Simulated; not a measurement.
Reactions of `F[SiH2][CH2][SnH2][F]`.

Gas-phase electronic energies from the program, PBE0-D4/def2-TZVP geometries. CCSD(T)/CBS is the MP2 limit (def2-TZVPP, def2-QZVPP) plus CCSD(T) − MP2 in def2-TZVPP, frozen cores. This one scheme is used for every species. Functionals use def2-TZVPP. Elements past krypton have def2 core potentials. For Sn outer-core shells are correlated without core-valence functions, which leaves a few kJ/mol of doubt a bond. One conformer a species, not always the lowest.

| reaction | PBE0-D4 (kcal/mol) | ωB97X-V (kcal/mol) |
| --- | --- | --- |
| `F[SiH2][CH2][SnH2][F]` + `S[SiH2]Cl` → `F[SiH2]S[SiH2]Cl` + `[CH3][SnH2][F]` | -14.3 | -13.2 |
| `F[SiH2][CH2][SnH2][F]` + `BC[SiH2]F` → `F[SiH2]C[SiH2]F` + `B[CH2][SnH2][F]` | -2.2 | -1.3 |
| `F[SiH2][CH2][SnH2][F]` + H₂ → `F[SiH3]` + `[CH3][SnH2][F]` | -1.0 | -1.5 |
| `F[SiH2][CH2][SnH2][F]` + `NCF` → `FCN[SiH2]F` + `[CH3][SnH2][F]` | -10.9 | -11.7 |
| `F[SiH2][CH2][SnH2][F]` + `NBO` → `NBOC[SiH2]F` + `[F][SnH3]` | 27.4 | 26.1 |
| `F[SiH2][CH2][SnH2][F]` + `N=C=O` → `O=C=[N][SnH2][F]` + `C[SiH2]F` | -11.8 | -13.2 |
| `F[SiH2][CH2][SnH2][F]` + `OC(F)(F)F` → `[F][SnH2][O]C(F)(F)F` + `C[SiH2]F` | -9.1 | -11.4 |
| `F[SiH2][CH2][SnH2][F]` + `[SiH3]CS` → `[F][SnH2][SH]` + `F[SiH2]CC[SiH3]` | -15.5 | -14.7 |
| `F[SiH2][CH2][SnH2][F]` + `[AlH3]` → `[F][SnH3]` + `F[SiH2][CH2][AlH2]` | -5.2 | -4.3 |
| `F[SiH2][CH2][SnH2][F]` + H₂ → `[F][SnH3]` + `C[SiH2]F` | -6.0 | -6.2 |

Task: Give the CCSD(T)/CBS values in the same order. (An estimate is asked.)

Result: The calculation gave: -13.1, -1.9, -0.4, -11.4, 29.9, -12.0, -9.8, -13.6, -2.7, -3.1 kcal/mol.

Largest T1 diagnostic: 0.018, for `N=C=O`.

Wall-clock times of runs on species here (2 to 14 atoms): PBE0-D4/def2-TZVPP single point (24 runs), 0.05 to 7 s each on 2 to 4 threads, plus one NVIDIA H100 GPU for one of the runs; PBE0-D4/def2-TZVP vibrational analysis (18 runs), 0.15 s to 2.9 min each on 2 to 4 threads. They ran on various AMD EPYC, Arm Neoverse and Intel Xeon processors (where recorded). Some hosts and some GPUs were shared, so the times are rough. The program was a development build.
